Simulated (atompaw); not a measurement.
**Scattering properties, PAW (atompaw) potential for Np**

atompaw 4.2.0.5 input, output lines left out:

```
Np 93
GGA-PBE scalarrelativistic loggrid 2001 logderivrange -6 5 276
7 7 6 5 0 0
7 0 1
7 1 1
6 2 1
5 3 4
0 0 0
c
c
c
c
c
v
v
c
c
c
c
v
v
c
c
c
v
c
v
3
3.00 2.85 2.90 2.05
n
n
y
2.55
n
y
0.55
n
bloechl sinc
4 -0.5 troulliermartins
```

The phase is arctan(r·u′/u) with u = r·R(r), unwrapped; energies in Ry, scanned from -6 to 5 Ry. A pole is an energy at which the radial function vanishes at the test radius. The pseudo phase is shifted by a multiple of π to meet the all-electron one at the reference energy, and phase errors are pseudo minus all-electron; the curves can meet again beyond the range given. Levels narrower than the energy grid can be missing from the lists of poles.

```tsv
channel	radius (bohr)	reference energy (Ry)	poles, all-electron	poles, pseudo	unbroken range about the reference energy with phases within 0.05 rad	phase error 1 Ry above the reference energy (rad)
s	3.02	-0.38	-3.73, 2.24	-3.73, 1.94, 4.99	below 2.4	-0.010
p	3.02	-0.13	-1.66, 4.03	-1.66, 3.63	below 4.3	-0.011
d	3.02	-0.25	0.72	0.72	the whole range	-0.000
f	3.02	-0.42	-0.32, 3.75	-0.32, 4.06	below 4.7	+0.000
```

Phases in the d channel:

```
E (Ry)  all-electron  pseudo
 -6.00         1.431   1.431
 -5.76         1.428   1.427
 -5.52         1.424   1.424
 -5.28         1.421   1.420
 -5.04         1.417   1.416
 -4.80         1.412   1.412
 -4.56         1.408   1.407
 -4.32         1.403   1.402
 -4.08         1.397   1.397
 -3.84         1.391   1.391
 -3.60         1.384   1.384
 -3.36         1.376   1.376
 -3.12         1.367   1.367
 -2.88         1.357   1.356
 -2.64         1.344   1.344
 -2.40         1.330   1.329
 -2.16         1.312   1.312
 -1.92         1.289   1.289
 -1.68         1.260   1.259
 -1.44         1.218   1.218
 -1.20         1.157   1.156
 -0.96         1.053   1.052
 -0.72         0.843   0.843
 -0.48         0.308   0.308
 -0.24        -0.667  -0.667
  0.00        -1.189  -1.189
  0.24        -1.396  -1.396
  0.48        -1.503  -1.504
  0.72        -1.571  -1.572
  0.96        -1.622  -1.622
  1.20        -1.665  -1.665
  1.44        -1.704  -1.704
  1.68        -1.745  -1.745
  1.92        -1.791  -1.791
  2.16        -1.847  -1.848
  2.40        -1.924  -1.925
  2.64        -2.041  -2.041
  2.88        -2.243  -2.243
  3.12        -2.637  -2.641
  3.36        -3.311  -3.322
  3.60        -3.892  -3.905
  3.84        -4.194  -4.205
  4.08        -4.353  -4.362
  4.32        -4.447  -4.456
  4.56        -4.510  -4.519
  4.80        -4.555  -4.564
```

Run time: the atompaw run behind this took 16 s (wall time) on one thread (processor not recorded).
